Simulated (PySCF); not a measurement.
# Diatomics of Sn with the sixth-period p block

CCSD(T) with double-zeta basis sets in PySCF, for the lowest determinant that a PBE0 search found; no spin–orbit coupling. De refers to high-spin ground-configuration atoms.

```json
{"M": "Tl", "basis": "def2-SVP", "reference, frozen orbitals": "UHF, 8", "state (unpaired electrons)": "quartet (σ ↑, π ↑↑)", "Re (Å)": "2.936", "ωe (cm⁻¹)": "125", "De (eV)": "1.72"}
{"M": "Pb", "basis": "def2-SVP", "reference, frozen orbitals": "UHF, 8", "state (unpaired electrons)": "triplet (π ↑↑)", "Re (Å)": "2.865", "ωe (cm⁻¹)": "161", "De (eV)": "1.83"}
{"M": "Bi", "basis": "def2-SVP", "reference, frozen orbitals": "UHF, 8", "state (unpaired electrons)": "doublet (π ↑)", "Re (Å)": "2.768", "ωe (cm⁻¹)": "178", "De (eV)": "1.63"}
{"M": "At", "basis": "def2-SVP", "reference, frozen orbitals": "UHF, 8", "state (unpaired electrons)": "doublet (π ↑)", "Re (Å)": "2.852", "ωe (cm⁻¹)": "167", "De (eV)": "2.41"}
```

The shortest bond is that of SnBi (2.768 Å), the longest that of TlSn (2.936 Å).

The state changes along the series, so neighbouring rows are not always alike in their bonding.

Correlated steps freeze 8 core orbitals. Correlated levels converge slowly with the basis: in double zeta they bind strong bonds too weakly, by up to about 1 eV, and carry superposition errors of some tenths. These are scalar-relativistic numbers at best; spin–orbit coupling would shift them, the dissociation energy most. States were picked by a PBE0 search and need not be the measured ground states.
